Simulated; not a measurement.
Isolated molecules relaxed with PBE0-D4/def2-TZVP; ΔE leaves out vibrations. CBS: MP2 limit from def2 TZ/QZ plus the TZ coupled-cluster correction, frozen cores. Functionals use def2-TZVPP. B3LYP here is the variant with VWN-RPA as its local correlation; programs differ in this. Each species was taken in one conformer, which may not be the lowest.

Reaction (redistribution): `BC([SiH3])[SiH2]Cl` + `C#[C][AlH2]` → `[AlH2][SiH2]Cl` + `BC([SiH3])C#C`

```json
{"level": "PBE-D4", "ΔE (kJ/mol)": "87.0"}
{"level": "PBE0-D4", "ΔE (kJ/mol)": "92.9"}
{"level": "ωB97X-V", "ΔE (kJ/mol)": "104.2"}
{"level": "PBE", "ΔE (kJ/mol)": "83.9"}
{"level": "B3LYP", "ΔE (kJ/mol)": "95.9"}
{"level": "HF/def2-QZVPP", "ΔE (kJ/mol)": "108.3"}
{"level": "MP2/def2-QZVPP", "ΔE (kJ/mol)": "120.1"}
{"level": "HF/CBS(def2)", "ΔE (kJ/mol)": "108.3"}
```

(1) What does CCSD(T)/CBS give? (An estimate is asked.)

Largest T1 diagnostic among the species: 0.013.

Results:

(1) The calculation gave: +112.2 kJ/mol. The listed levels differ from it by -25.2, -19.3, -8.0, -28.3, -16.3, -3.9, 7.9, -3.9 kJ/mol.

The D4 term adds +5.0 kJ/mol with B3LYP and +2.8 kJ/mol with PBE0; it sums over pairs of atoms, weighted by their polarisabilities, and B3LYP, whose exchange is more repulsive, gets the larger term. In def2-TZVPP, CCSD(T) changes the Hartree–Fock value by +4.3 kJ/mol (the triples alone add +1.4 kJ/mol) and MP2 changes it by +12.0 kJ/mol.

CCSD(T)/CBS has its own doubt, a few kJ/mol and more with outer-core shells, so smaller differences from it don't rank the levels.

Wall-clock times of runs on species here (6 to 13 atoms): PBE-D4/def2-TZVPP single point (4 runs), 1 to 4.3 s each on 2 to 4 threads; wB97X-V/def2-TZVPP single point (4 runs), 2.5 to 14 s each on 2 to 4 threads; CCSD(T)/def2-TZVPP single point (4 runs), 8 s to 5.3 min each on 2 to 4 threads; PBE0-D4/def2-TZVP vibrational analysis (2 runs), 36 to 69 s each on 2 threads. They ran on AMD EPYC 9R45 or Arm Neoverse V1 (where recorded). Some hosts were shared with other jobs. The program was a development build.
